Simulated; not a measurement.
Stepwise reaction of `C[Si](O)(Cl)Cl` with hydrogen fluoride, as a gas-phase model of exchange steps in deposition or etching. ΔE in kJ/mol; ΔG adds harmonic PBE0-D4 terms to CCSD(T)/CBS, at 1 bar.

Calculated with an electronic-structure code (gas phase, PBE0-D4/def2-TZVP geometries, no zero-point term in ΔE). CBS: MP2 limit from def2 TZ/QZ plus the TZ coupled-cluster correction, frozen cores. This one scheme is used for every species. Functionals use def2-TZVPP. B3LYP here is the variant with VWN-RPA as its local correlation; programs differ in this. One conformer a species, not always the lowest.

```csv
step,reaction,PBE-D4,B3LYP-D4,ωB97M-V,CCSD(T)/CBS,ΔG(600 K)
2,`C[Si](O)(F)Cl` + H–F → `C[Si](O)(F)F` + HCl,-42.7,-53.0,-51.6,-50.3,-55.9
```

Problem. Give the row of step 1, `C[Si](O)(Cl)Cl` + H–F → `C[Si](O)(F)Cl` + HCl. (Best estimate.)

Solution. Computed: 
```
step                                        reaction  PBE-D4  B3LYP-D4  ωB97M-V  CCSD(T)/CBS  ΔG(600 K)
   1  `C[Si](O)(Cl)Cl` + H–F → `C[Si](O)(F)Cl` + HCl   -41.5     -51.5    -50.4        -47.6      -52.9
```

Problem. By hand: ΔE of the 2 steps together at CCSD(T)/CBS.

Solution. (-47.6) + (-50.3) = -97.9 kJ/mol, or -49.0 kJ/mol a step.

In ΔE the steps differ by no more than 2.7 kJ/mol. All are downhill at CCSD(T)/CBS. ΔG lies between -55.9 and -52.9 kJ/mol a step. PBE-D4 differs from CCSD(T)/CBS by 6.1 to 7.6 kJ/mol a step. Only this route is followed, and other bonds may react first. Isolated molecules leave out the surface, adducts and barriers. Largest T1 diagnostic: 0.011.

Wall-clock times of runs on species here (2 to 9 atoms): PBE-D4/def2-TZVPP single point (5 runs), 0.2 to 2.6 s each; B3LYP-D4/def2-TZVPP single point (5 runs), 0.25 to 5.5 s each; PBE0-D4/def2-TZVP relaxation (5 runs), 0.65 to 28 s each; CCSD(T)/def2-TZVPP single point (5 runs), 0.25 s to 2.5 min each. They ran on 2 to 4 threads of AMD EPYC 7B13 or Arm Neoverse V1 (where recorded). Some hosts were shared, and the program was a development build.
